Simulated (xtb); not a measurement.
xtb input:

```bash
xtb mol.xyz --gfnff --opt tight --chrg 0 --uhf 4
```
mol.xyz:
```
3

Mo     0.00012306    -0.00274550    -0.04528548
H      1.38830734     0.05997238     0.95463428
H     -1.39347596     0.05533854     0.94735578
```

Task: Predict the final energy.

Result: -0.19402 Eh (GFN-FF).
